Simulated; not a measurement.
Question: The oganesson ion Og17+ is in [Rn] 5f14 6d(3/2: 1, 5/2: 0). All-electron calculation, Dirac Kohn-Sham, PBE, spin-unpolarised, spherical densities, finite nucleus; Fermi nuclear charge, rms radius of each element as measured or else 0.836 A^(1/3) + 0.57 fm. Program: a radial shooting solver on a logarithmic mesh with Libxc functionals. Sub-shells are occupied by j as written (lower j first in brackets). One electron is removed from 5f7/2, 5f5/2, 6d3/2, 6p3/2 in turn, with full relaxation. Which removal costs least, and what does each cost?

Answer: 6d3/2 316.11 eV; 6p3/2 384.15 eV; 5f7/2 458.70 eV; 5f5/2 469.14 eV. The 6d3/2 electron leaves first.

Timing: 5 timed runs behind this took 0.23 to 0.28 s of wall time each (median 0.25 s), on one thread (processor not recorded).
